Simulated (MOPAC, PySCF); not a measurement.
C₃H₉N, SMILES `CCCN`, neutral singlet in the gas phase. 

Z-matrix (Å, degrees):
```
C
H 1 1.0966
H 1 1.0966 2 106.21
C 1 1.5189 2 109.92 3 -118.86
H 4 1.0920 1 111.70 2 58.28
H 4 1.0937 5 107.66 1 -122.23
H 4 1.0937 5 107.66 6 -115.55
C 1 1.5231 2 108.91 3 117.15
H 8 1.0958 1 109.22 2 179.90
H 8 1.0959 9 105.75 1 117.43
N 8 1.4524 9 107.96 10 115.36
H 11 1.0133 8 110.30 9 64.34
H 11 1.0133 12 106.54 8 -119.72
```
Charge 0, multiplicity 1.

All levels are single points at this geometry (PBE0-D3(BJ)/def2-TZVP); Pople sets use spherical d functions. Orbital energies aren't observables, and empty levels follow the basis.

```tsv
level	HOMO (eV)	LUMO (eV)	gap (eV)	dipole (D)	vertical IE, Delta-SCF (eV)
PBE0-D3(BJ)/def2-TZVP in PySCF	-6.76	1.12	7.88	1.39	–
B3LYP/6-311+G** in PySCF	-6.58	0.03	6.60	1.50	–
HF/STO-3G in PySCF	-8.54	16.26	24.80	1.51	–
PM3 in MOPAC	-9.52	3.07	12.60	1.43	–
PM6 in MOPAC	-9.44	3.55	12.98	2.00	–
PM7 in MOPAC	-9.64	3.58	13.22	2.13	–
```
